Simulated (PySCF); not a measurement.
How methods differ on the ionisation energy of Hs³⁺

Hs³⁺ [Rn] 5f14 6d4 7s1 [6d3/2^4 7s1/2^1, M_J = 1/2] → Hs⁴⁺ [Rn] 5f14 6d4 [6d3/2^4, M_J = 0], as a difference of total energies. All numbers are calculated (PySCF 2.14, the two-component X2C-1e Hamiltonian, in dyall-v2z). Correlated levels: [Xe] 4f14 5d10 5f14 frozen; the 226 highest virtual spinors dropped. "Screened" scales the spin-orbit matrix elements by Boettger's factors to mimic the two-electron term; Breit and QED terms are absent.

| method | ionisation energy (eV) |
| --- | --- |
| GHF (spin-free) | 37.576 |
| GMP2 (spin-free) | 38.436 |
| GHF (screened spin-orbit) | 36.893 |
| GMP2 (screened spin-orbit) | 37.468 |

Problem. How much does correlation contribute at GMP2 (screened spin-orbit)?

Solution. 37.468 − (36.893) = 0.575 eV, measured against GHF (screened spin-orbit).

The spin-free rows relax to the high-spin LS determinant and lack the spin-orbit shift.

The labels give the starting determinants; with spin-orbit coupling the two ends relaxed to ⟨J²⟩ = 2.63, ⟨L²⟩ = 5.66, ⟨S²⟩ = 7.86 and ⟨J²⟩ = 0.63, ⟨L²⟩ = 4.23, ⟨S²⟩ = 4.15.

The determinant of Hs³⁺ and of Hs⁴⁺ mixes levels of different J (the jj label is only the starting occupation), so the difference between spin-free and spin-orbit rows is not the physical spin-orbit shift.

For comparison: 37.7 ± 0.5 eV (semi-empirical (NIST evaluation); NIST Atomic Spectra Database, ionization energies).
